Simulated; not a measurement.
Se2+, configuration [Ar] 3d10 4s1.5 4p2 4f0.5 (fractional occupations, a model configuration).

All-electron calculation, Dirac Kohn-Sham, HCTH/407, spin-unpolarised, spherical densities, point nucleus; open shells are shared between the two j in proportion to 2j + 1. Program: a radial shooting solver on a logarithmic mesh with Libxc functionals.

Energy parts (hartree):
| part | energy |
|---|---|
| total | -2429.93621 |
| kinetic | 2487.85935 |
| electron-nucleus | -5835.44861 |
| Hartree | 1006.47575 |
| exchange-correlation | -88.82269 |

Orbitals (lengths in bohr, moments of r in powers of bohr):
orbital,occ.,eigenvalue (hartree),<r^4>,<r^2>
1s1/2,2,-460.2540,0.00001767,0.002619
2s1/2,2,-60.16182,0.003542,0.04521
2p1/2,2,-54.13203,0.002449,0.03483
2p3/2,4,-52.59649,0.002636,0.03628
3s1/2,2,-8.91673,0.2278,0.3780
3p1/2,2,-6.84378,0.2664,0.3956
3p3/2,4,-6.62693,0.2856,0.4097
3d3/2,4,-3.04204,0.5056,0.4794
3d5/2,6,-3.00857,0.5191,0.4858
4s1/2,1.5,-1.52336,15.00,3.124
4p1/2,0.666667,-1.07508,27.97,4.182
4p3/2,1.33333,-1.05463,29.65,4.309
4f5/2,0.214286,-0.21183,2448,39.65
4f7/2,0.285714,-0.21182,2449,39.66

The highest occupied level is 4f7/2 at -5.764 eV. The density falls to 0.001 e/bohr^3 at r = 3.71 bohr.

The calculation behind this needed 0.13 s on one thread (processor not recorded).
